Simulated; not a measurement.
CH₃ClGeO, SMILES `[Cl][GeH]1[CH2][O]1`. Total charge 0; spin multiplicity 1.

Cartesian coordinates in Å:
```
Cl 1.179 -0.206 2.307
Ge 0.364 0.599 0.509
C -0.270 -0.567 -0.835
O -1.258 -0.096 0.098
H 0.412 2.118 0.530
H -0.401 -0.224 -1.860
H -0.025 -1.626 -0.749
```

Task: What are the harmonic wavenumbers in cm⁻¹ at PBE0-D4/def2-TZVP (finite differences of forces, unscaled)? (Estimate.)

Result: Computed: 163, 189, 407, 462, 632, 657, 704, 784, 1020, 1122, 1133, 1473, 2220, 3079, 3166.

Task: Is this a minimum?

Result: Yes, all 15 modes are real.

Task: Give the ideal-gas thermochemistry at 298.15 K and 1 bar (rigid rotor, harmonic oscillator; point group C1, symmetry number 1).

Result: Zero-point energy 102.9 kJ/mol; H(298) − E = 118.9 kJ/mol; entropy 313.3 J/(mol·K), of which translation 170.4, rotation 109.6, vibration 33.2; G(298) − E = 25.5 kJ/mol.

Wall times of runs on this molecule (7 atoms): PBE0-D4/def2-TZVP relaxation, 14 s; PBE0-D4/def2-TZVP vibrational analysis, 51 s. They ran on 2 threads of AMD EPYC 9R45. The hosts were shared, and the program was a development build.
